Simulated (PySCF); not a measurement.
Compound: C6H4FNO2.
Cartesian coordinates in Å at the PBE0-D3(BJ)/def2-SVP level; atoms count from 1:
```
atom  x, y, z in Å
O1     2.9664    1.4642   -0.3757
N2     2.5374    0.3519   -0.1633
O3     3.2132   -0.6432   -0.0248
C4     1.0833    0.1970   -0.0660
C5     0.5530   -1.0738    0.1396
C6    -0.8247   -1.2202    0.2378
C7    -1.6315   -0.0904    0.1302
F8    -2.9455   -0.2287    0.2311
C9    -1.1014    1.1804   -0.0782
C10    0.2762    1.3258   -0.1790
H11    1.2298   -1.9243    0.2202
H12   -1.2869   -2.1954    0.3980
H13   -1.7748    2.0353   -0.1569
H14    0.7428    2.2973   -0.3418
```

Computed with PySCF at CAM-B3LYP/def2-SVPD, non-relativistic, on one gas-phase PBE0-D3(BJ)/def2-SVP geometry that isn't relaxed in the solvent. The solvent is an IEF-PCM continuum (cavity from Bondi-type radii × 1.2), and excitations are vertical TDDFT with non-equilibrium linear response and a frozen core. The model holds no explicit solvent molecules, cavitation or dispersion.

Gas-phase singlets (H = HOMO, L = LUMO):

```tsv
state	E (eV)	λ (nm)	f	leading configurations
S1	4.099	302	0.000	H-2→L 91%, H-2→L+2 8%
S2	4.591	270	0.000	H-4→L 91%
S3	5.025	247	0.006	H-1→L 74%, H→L+1 22%
S4	5.056	245	0.236	H→L 94%
S5	6.118	203	0.033	H→L+1 54%, H-1→L 22%
```

How does the list change in chloroform (ε = 4.711)?

```
state  E (eV)  λ (nm)      f  leading configurations  change by rank (eV)
   S1   4.182     296  0.000               H-2→L 92%               +0.083
   S2   4.667     266  0.001               H-4→L 93%               +0.076
   S3   4.776     260  0.319                 H→L 95%               -0.249
   S4   4.832     257  0.017    H-1→L 85%, H→L+1 12%               -0.224
   S5   6.030     206  0.057    H→L+1 68%, H-1→L 13%               -0.088
```

Give the list for dimethylsulfoxide (ε = 46.83), n² = 2.19.

```
state  E (eV)  λ (nm)      f  leading configurations  change by rank (eV)
   S1   4.215     294  0.001               H-2→L 93%               +0.116
   S2   4.697     264  0.287      H→L 84%, H-4→L 11%               +0.106
   S3   4.699     264  0.041      H-4→L 79%, H→L 12%               -0.326
   S4   4.755     261  0.019    H-1→L 86%, H→L+1 10%               -0.301
   S5   6.020     206  0.055    H→L+1 71%, H-1→L 11%               -0.098
```

The ground-state energy changes by -0.276 eV from gas to dimethylsulfoxide. By how much does the total energy of gas-phase S1 change?

E(S1) = E(S0) + excitation energy, so it changes by -0.276 + 0.116 = -0.160 eV: it is lowered less than the ground state, which is what a blue shift means. This is the vertical state, with the slow part of the continuum still set for S0.

How do the frontier levels move from gas to dimethylsulfoxide?

```tsv
orbital	gas (eV)	solvent (eV)	change (eV)	Löwdin shares, gas	Löwdin shares, solvent
LUMO+2	0.86	1.09	+0.23	C7 16 %, N2 15 %, C4 13 %, C9 9 %	C7 17 %, C4 15 %, N2 13 %, C9 9 %
LUMO+1	-0.27	0.13	+0.40	C10 19 %, C5 19 %, C6 18 %, C9 18 %	C10 18 %, C5 18 %, C9 18 %, C6 18 %
LUMO	-1.65	-1.66	-0.01	N2 24 %, O3 19 %, O1 19 %, C7 8 %	N2 27 %, O3 21 %, O1 21 %, C7 7 %
HOMO	-9.42	-9.13	+0.29	C4 22 %, C7 20 %, F8 11 %, C9 11 %	C4 22 %, C7 20 %, F8 11 %, C9 11 %
HOMO-1	-9.75	-9.36	+0.39	C6 20 %, C9 20 %, C10 20 %, C5 20 %	C6 20 %, C10 20 %, C5 20 %, C9 20 %
HOMO-2	-10.45	-10.63	-0.18	O3 44 %, O1 44 %, N2 5 %	O3 44 %, O1 44 %, N2 5 %
HOMO-3	-10.84	-11.04	-0.20	O1 42 %, O3 42 %, N2 13 %	O1 43 %, O3 43 %, N2 13 %
```

The HOMO–LUMO gap goes from 7.77 to 7.47 eV.

Cost: 3 timed runs behind this (TDDFT CAM-B3LYP/def2-SVPD; inputs of 14 atoms) needed 50 to 66 s of wall time each, on one thread of Arm Neoverse V1. The hosts were shared, so the times are rough.
